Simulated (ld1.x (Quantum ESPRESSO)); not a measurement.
Building the ultrasoft potential for einsteinium (Es) (PBEsol, scalar-relativistic).

Input for ld1.x (Quantum ESPRESSO) 7.5:

```
&input
   title='Es', zed=99., rel=1, dft='PBESOL', iswitch=3,
   config='[Rn] 5f10 6d1 7s2 7p0',
   nld=3, rlderiv=3.55, eminld=-7.0, emaxld=5.0, deld=0.02
 /
 &inputp
   pseudotype=3, tm=.true., lloc=-2, rcloc=3.05,
   nlcc=.true., new_core_ps=.true., rcore=1.10,
   which_augfun='PSQ', rmatch_augfun=1.35,
   file_pseudopw='Es.UPF', file_wfcaegen='ae.wfc', file_wfcncgen='nc.wfc', file_beta='beta', file_chi='chi', file_wfcusgen='us.wfc'
 /
6
6S  1  0   2.00   0.00  1.60  1.75  0.0
7S  2  0   2.00   0.00  1.60  1.75  0.0
6P  2  1   6.00   0.00  2.50  3.25  0.0
7P  3  1   0.00   0.00  2.50  3.25  0.0
6D  3  2   1.00   0.00  2.90  3.20  0.0
6D  3  2   0.00   0.30  2.90  3.20  0.0
 &test
   configts(1)='6s2 6p6 6d1 7s2 7p0'
 /
```

Command:

```bash
ld1.x < Es.in > Es.out
```

The program printed (shortened: banner, matrices, multipoles, cross overlaps and the repeated all-electron block are left out):

```
Program LD1 v.7.5
     --------------------------- All-electron run ----------------------------

     Es
     scalar relativistic calculation

     atomic number is 99.00
     dft =PBESOL   lsd =0 sic =0 latt =0  beta=0.20 tr2=1.0E-14
     Exchange-correlation= PBESOL
                           (   1   4  10   8   0   0   0)
     mesh =1297 r(mesh) =  99.97100 a.u. xmin = -7.00 dx = 0.01250
     1 Ry =  13.60569312 eV, c = 137.03599908

     n l     nl                  e(Ry)          e(Ha)          e(eV)
     1 0     1S 1( 2.00)    -10241.1069     -5120.5534   -139337.3571
     2 0     2S 1( 2.00)     -1970.9984      -985.4992    -26816.7999
     2 1     2P 1( 6.00)     -1587.8276      -793.9138    -21603.4948
     3 0     3S 1( 2.00)      -509.2770      -254.6385     -6929.0661
     3 1     3P 1( 6.00)      -404.8438      -202.4219     -5508.1811
     4 0     4S 1( 2.00)      -135.3667       -67.6834     -1841.7584
     4 1     4P 1( 6.00)      -101.4082       -50.7041     -1379.7287
     3 2     3D 1(10.00)      -325.1408      -162.5704     -4423.7666
     5 0     5S 1( 2.00)       -31.2689       -15.6344      -425.4348
     5 1     5P 1( 6.00)       -20.4095       -10.2047      -277.6850
     4 2     4D 1(10.00)       -71.0606       -35.5303      -966.8289
     6 0     6S 1( 2.00)        -4.5768        -2.2884       -62.2704
     5 2     5D 1(10.00)       -10.0599        -5.0299      -136.8715
     4 3     4F 1(14.00)       -40.1659       -20.0829      -546.4844
     6 1     6P 1( 6.00)        -2.0353        -1.0177       -27.6919
     5 3     5F 1(10.00)        -0.6642        -0.3321        -9.0371
     6 2     6D 1( 1.00)        -0.1270        -0.0635        -1.7286
     7 0     7S 1( 2.00)        -0.3535        -0.1767        -4.8090
     7 1     7P 1( 0.00)        -0.0785        -0.0392        -1.0675

     final scf error:  2.7E-15 reached in  31 iterations

     Etot =  -67645.827137 Ry,  -33822.913569 Ha, -920368.365078 eV

     Ekin =   82635.266465 Ry,   41317.633233 Ha, 1124310.076661 eV
     Encl = -174083.574883 Ry,  -87041.787442 Ha,-2368527.697618 eV
     Eh   =   24867.277564 Ry,   12433.638782 Ha,  338336.547346 eV
     Exc  =   -1064.796283 Ry,    -532.398142 Ha,  -14487.291467 eV

     normalization and overlap integrals

     s(1S/1S) =  1.000000  <r> =   0.0122  <r2> =    0.0002  r(max) =   0.0070
     s(2S/2S) =  1.000000  <r> =   0.0511  <r2> =    0.0031  r(max) =   0.0431
     s(2P/2P) =  1.000000  <r> =   0.0487  <r2> =    0.0029  r(max) =   0.0375
     s(3S/3S) =  1.000000  <r> =   0.1320  <r2> =    0.0200  r(max) =   0.1215
     s(3P/3P) =  1.000000  <r> =   0.1382  <r2> =    0.0222  r(max) =   0.1278
     s(4S/4S) =  1.000000  <r> =   0.2838  <r2> =    0.0909  r(max) =   0.2705
     s(4P/4P) =  1.000000  <r> =   0.3094  <r2> =    0.1086  r(max) =   0.2952
     s(3D/3D) =  1.000000  <r> =   0.1262  <r2> =    0.0186  r(max) =   0.1046
     s(5S/5S) =  1.000000  <r> =   0.5769  <r2> =    0.3720  r(max) =   0.5515
     s(5P/5P) =  1.000000  <r> =   0.6544  <r2> =    0.4806  r(max) =   0.6172
     s(4D/4D) =  1.000000  <r> =   0.3198  <r2> =    0.1175  r(max) =   0.2952
     s(6S/6S) =  1.000000  <r> =   1.2634  <r2> =    1.7841  r(max) =   1.1530
     s(5D/5D) =  1.000000  <r> =   0.7563  <r2> =    0.6493  r(max) =   0.6907
     s(4F/4F) =  1.000000  <r> =   0.3101  <r2> =    0.1117  r(max) =   0.2541
     s(6P/6P) =  1.000000  <r> =   1.6010  <r2> =    2.8937  r(max) =   1.4083
     s(5F/5F) =  1.000000  <r> =   1.1102  <r2> =    1.5160  r(max) =   0.8436
     s(6D/6D) =  1.000000  <r> =   3.1971  <r2> =   12.6955  r(max) =   2.1812
     s(7S/7S) =  1.000000  <r> =   3.6533  <r2> =   15.1547  r(max) =   3.0953
     s(7P/7P) =  1.000000  <r> =   5.8487  <r2> =   39.8401  r(max) =   4.6176

     ------------------------ End of All-electron run ------------------------

     --------------------- Generating US pseudopotential ---------------------

      Generating local potential from pseudized AE potential:
      Matching radius rcloc =   3.0500
      Enforcing V''(0)=0 (lloc=-2)

      Local pseudo, rcloc= 3.019 Estimated cut-off energy=     3.61 Ry

      Computing core charge for nlcc:

       r > 1.11 : true rho core
      Core charge pseudized with two Bessel functions
      Integrated core pseudo-charge :  33.16
      Wfc-us  6S rcutus= 1.742  Estimated cut-off energy=    17.62 Ry
      Wfc-us  7S rcutus= 1.742  Estimated cut-off energy=    32.95 Ry
      Wfc-us  6P rcutus= 3.254  Estimated cut-off energy=     8.46 Ry
      Wfc-us  7P rcutus= 3.254  Estimated cut-off energy=    15.80 Ry
      Wfc-us  6D rcutus= 3.174  Estimated cut-off energy=    11.33 Ry
      Wfc-us  6D rcutus= 3.174  Estimated cut-off energy=    13.73 Ry

     Q pseudized with Bessel functions
     Expected ecutrho=     202.4138 due to l1=  2   l2=  2

     ------------------- End of pseudopotential generation -------------------

     Computing logarithmic derivative in   3.52948
     Computing logarithmic derivative in   3.52948
     Computing the partial wave expansion
     R is outside the sphere for l=    0 j= 0.00
     R is outside the sphere for l=    0 j= 0.00
     R is outside the sphere for l=    1 j= 0.00
     R is outside the sphere for l=    1 j= 0.00
     R is outside the sphere for l=    2 j= 0.00
     R is outside the sphere for l=    2 j= 0.00

     ---------------------- Testing the pseudopotential ----------------------

     Es
     scalar relativistic calculation

     atomic number is 99.00   valence charge is 11.00
     dft =PBESOL   lsd =0 sic =0 latt =0  beta=0.20 tr2=1.0E-14
     mesh =1297 r(mesh) =  99.97100 xmin = -7.00 dx = 0.01250

     n l     nl             e AE (Ry)        e PS (Ry)    De AE-PS (Ry)
     1 0     6S   1( 2.00)       -4.57679       -4.57675       -0.00004
     2 1     6P   1( 6.00)       -2.03532       -2.03529       -0.00003
     3 2     6D   1( 1.00)       -0.12705       -0.12704       -0.00001
     2 0     7S   1( 2.00)       -0.35346       -0.35345       -0.00000
     3 1     7P   1( 0.00)       -0.07846       -0.07846        0.00000

     eps = 3.0E-15  iter =  4

     Etot =  -67645.827137 Ry,  -33822.913569 Ha, -920368.365078 eV
     Etotps =  -168.889077 Ry,     -84.444538 Ha,   -2297.852947 eV

     Ekin =      14.831877 Ry,       7.415939 Ha,     201.797973 eV
     Encl =    -113.812777 Ry,     -56.906388 Ha,   -1548.501711 eV
     Ehrt =      55.769070 Ry,      27.884535 Ha,     758.776849 eV
     Ecxc =    -106.800514 Ry,     -53.400257 Ha,   -1453.095022 eV
     (Ecc =     -92.397588 Ry,     -46.198794 Ha,   -1257.133234 eV)
     Epseu=     -18.876733 Ry,      -9.438367 Ha,    -256.831037 eV

     ---------------------- End of pseudopotential test ----------------------
```

Generation and configuration tests took about 1.9 s on one core of a shared server CPU.
